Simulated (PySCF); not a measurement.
Problem. What does the PBE0-D3(BJ)/def2-SVP structure of [W(OH)(CO)5]-, `[O+]#[C-]->[W-]([OH])(<-[C-]#[O+])(<-[C-]#[O+])(<-[C-]#[O+])<-[C-]#[O+]` look like in three dimensions? (Charge -1 and singlet state.)

Solution. 
```
atom  x, y, z in Å
W1     0.0356   -0.0371    0.1472
O2     0.0271   -0.0884    2.2798
H3    -0.6598    0.5025    2.5993
C4     0.0862   -0.0241   -1.8478
O5     0.1042   -0.0069   -3.0156
C6     2.0981   -0.0380    0.1163
O7     3.2452   -0.0401    0.0013
C8    -2.0129   -0.0687    0.0044
O9    -3.1547   -0.0964   -0.1703
C10    0.0391    2.0169    0.0627
O11    0.0560    3.1625   -0.0840
C12    0.0715   -2.0961    0.0438
O13    0.0948   -3.2381   -0.1148
```

Orientation and origin are arbitrary. Atoms count from 1 in this order. The C–W distances run from 1.996 Å (W1–C4) to 2.063 Å (W1–C6), a spread of 0.067 Å. W1 (tungsten bonded to 5 C and O) is octahedral (the three widest angles are 178.4°, 175.1° and 174.7°, the others run from 87.3° to 93.7°). O2 (oxygen bonded to W and H) is bent (angle 108.7°).

Bonds between heavy atoms (Å): W1–O2 2.133, W1–C4 1.996, W1–C6 2.063, W1–C8 2.054, W1–C10 2.056, W1–C12 2.062, C4–O5 1.168, C6–O7 1.153, C8–O9 1.155, C10–O11 1.155, C12–O13 1.153.

Method: PBE0-D3(BJ)/def2-SVP geometry optimisation, gas phase, def2 core potentials past Kr (PySCF).

Point group: near Cs, missed by 0.09 Å at most; the miss may be what the optimiser left on a soft mode. Stationary, but not proved a minimum. The geometry's basis has no diffuse functions, a weakness for an anion.

Time and hardware: the PBE0-D3(BJ)/def2-SVP geometry optimisation behind this (13 atoms in its input) needed 5.9 min of wall time on one thread of Arm Neoverse V1, with a peak memory of 0.86 GiB. The host was shared, so the time is rough.
